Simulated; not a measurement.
Values are calculated unless marked as measured or tabulated.
Ar III, configuration [Ne] 3s2 3p3 4s1 (not the ground configuration). Level of theory: Dirac Kohn-Sham, B86b exchange with PBE correlation, spin-unpolarised, spherical densities, finite nucleus; open shells are shared between the two j in proportion to 2j + 1; Fermi nuclear charge, rms radius 3.4274 fm (a radial shooting solver on a logarithmic mesh with Libxc functionals).

X-ray form factor f0, the Fourier transform of the density (f0(0) = 16):

| sin(theta)/lambda (1/angstrom) | f0 (electrons) |
|---|---|
| 0.05 | 15.566 |
| 0.1 | 14.516 |
| 0.15 | 13.301 |
| 0.2 | 12.162 |
| 0.25 | 11.136 |
| 0.3 | 10.216 |
| 0.4 | 8.717 |
| 0.5 | 7.658 |
| 0.6 | 6.879 |
| 0.8 | 5.599 |
| 1 | 4.430 |
| 1.25 | 3.237 |
| 1.5 | 2.422 |
| 2 | 1.615 |

The calculation behind this needed 0.12 s of wall time on one thread (processor not recorded).
